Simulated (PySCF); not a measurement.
C$_{6}$H$_{4}$Cl, charge +1, singlet, geometry from GFN2-xTB (a state made from the parent by changing its charge); DF-PBE/6-311G** in PySCF.

The PySCF input:
```python
from pyscf import gto, scf, dft

mol = gto.M(
    atom='''
Cl   -1.221671    1.772237    0.108305
C    -0.251780    0.365249    0.022321
C    -0.858377   -0.890493   -0.030481
C    -0.087569   -2.070234   -0.101888
C     1.186773   -1.721612   -0.105211
C     1.967008   -0.656206   -0.064731
C     1.138642    0.483922    0.005635
H    -1.934188   -1.003036   -0.018605
H    -0.534896   -3.049297   -0.143472
H     3.041946   -0.587596   -0.078785
H     1.627361    1.448141    0.045806
''',
    basis='6-311g**',
    charge=1,
    spin=0,
    verbose=4,
)

mf = dft.RKS(mol)
mf.xc = 'pbe'
mf = mf.density_fit(auxbasis='def2-universal-jkfit')
mf.kernel()
mf.analyze()
```

### Question
Write the output that PySCF gives for this input, abridged.

### Answer

```
PySCF version 2.14.0

[INPUT] verbose = 4
[INPUT] num. atoms = 11
[INPUT] num. electrons = 56
[INPUT] charge = 1
[INPUT] spin (= nelec alpha-beta = 2S) = 0
[INPUT] symmetry False subgroup None
[INPUT] Mole.unit = angstrom
[INPUT] Symbol           X                Y                Z      unit          X                Y                Z       unit  Magmom
[...]
nuclear repulsion = 308.80193905968
number of shells = 76
number of NR pGTOs = 266
number of NR cGTOs = 158
basis = 6-311g**
ecp = {}

******** <class 'pyscf.df.df_jk.DFRKS'> ********
method = DFRKS
initial guess = minao
damping factor = 0
level_shift factor = 0
DIIS = <class 'pyscf.scf.diis.CDIIS'>
diis_start_cycle = 1
diis_space = 8
diis_damp = 0
SCF conv_tol = 1e-09
SCF conv_tol_grad = None
SCF max_cycles = 50
direct_scf = False
XC library pyscf.dft.libxc version 7.1.2
    S. Lehtola, C. Steigemann, M. J. T. Oliveira, and M. A. L. Marques,  SoftwareX 7, 1–5 (2018)
XC functionals = pbe
    J. P. Perdew, K. Burke, and M. Ernzerhof,  Phys. Rev. Lett. 77, 3865 (1996)
    J. P. Perdew, K. Burke, and M. Ernzerhof,  Phys. Rev. Lett. 78, 1396 (1997)
    J. P. Perdew, K. Burke, and M. Ernzerhof,  Phys. Rev. Lett. 77, 3865 (1996)
    J. P. Perdew, K. Burke, and M. Ernzerhof,  Phys. Rev. Lett. 78, 1396 (1997)
radial grids:
    Treutler-Ahlrichs [JCP 102, 346 (1995); DOI:10.1063/1.469408] (M4) radial grids

becke partition: Becke, JCP 88, 2547 (1988); DOI:10.1063/1.454033
pruning grids: <function nwchem_prune>
grids dens level: 3
symmetrized grids: False
atomic radii adjust function: <function treutler_atomic_radii_adjust>
small_rho_cutoff = 0
Set gradient conv threshold to 3.16228e-05
Initial guess from minao.
tot grids = 142824
init E= -691.755061021405
[...]
cycle= 1 E= -690.373230958164  delta_E= 1.38  |g|= 0.437  |ddm|= 3.45
[...]
cycle= 2 E= -689.004647854575  delta_E= 1.37  |g|= 1.86  |ddm|=  2.2
[...]
cycle= 3 E= -690.381010968235  delta_E= -1.38  |g|= 0.408  |ddm|= 2.02
[...]
cycle= 4 E= -690.421404498313  delta_E= -0.0404  |g|= 0.125  |ddm|= 0.461
[...]
cycle= 5 E= -690.424508915075  delta_E= -0.0031  |g|= 0.072  |ddm|= 0.139
[...]
cycle= 6 E= -690.425798746138  delta_E= -0.00129  |g|= 0.014  |ddm|= 0.0976
[...]
cycle= 7 E= -690.425843781379  delta_E= -4.5e-05  |g|= 0.00439  |ddm|= 0.0293
[...]
cycle= 8 E= -690.425848210507  delta_E= -4.43e-06  |g|= 0.00187  |ddm|= 0.00478
[...]
cycle= 9 E= -690.425849079514  delta_E= -8.69e-07  |g|= 0.000391  |ddm|= 0.00239
[...]
cycle= 10 E= -690.425849121801  delta_E= -4.23e-08  |g|= 8.52e-05  |ddm|= 0.000606
[...]
cycle= 11 E= -690.425849123482  delta_E= -1.68e-09  |g|= 1.82e-05  |ddm|= 0.000149
[...]
cycle= 12 E= -690.425849123563  delta_E= -8.09e-11  |g|= 4.48e-06  |ddm|= 3.24e-05
[...]
Extra cycle  E= -690.425849123528  delta_E= 3.46e-11  |g|= 1.17e-05  |ddm|= 1.27e-05
converged SCF energy = -690.425849123528
**** SCF Summaries ****
Total Energy =                        -690.425849123528337
Nuclear Repulsion Energy =             308.801939059679626
One-electron Energy =                -1545.921440592911040
Two-electron Energy =                  546.693652409703077
Two-electron Coulomb Energy =          608.179748009567220
DFT Exchange-Correlation Energy =      -61.486095599864107
HOMO-LUMO gap [eV] =                     0.579418702020735
**** MO energy ****
[...]
 ** Mulliken pop on meta-lowdin orthogonal AOs  **
 ** Mulliken pop  **
 ** Mulliken atomic charges  **
charge of    0Cl =      0.08865
charge of    1C =      0.02587
charge of    2C =     -0.04844
charge of    3C =     -0.10052
charge of    4C =      0.35182
charge of    5C =     -0.10053
charge of    6C =     -0.04844
charge of    7H =      0.19371
charge of    8H =      0.22209
charge of    9H =      0.22209
charge of   10H =      0.19371

WARN: System has nonzero charge 1; the dipole moment is origin-dependent.
Location of origin: [0. 0. 0.]

Dipole moment(X, Y, Z, Debye):  3.18749, -4.62404, -0.28257
```
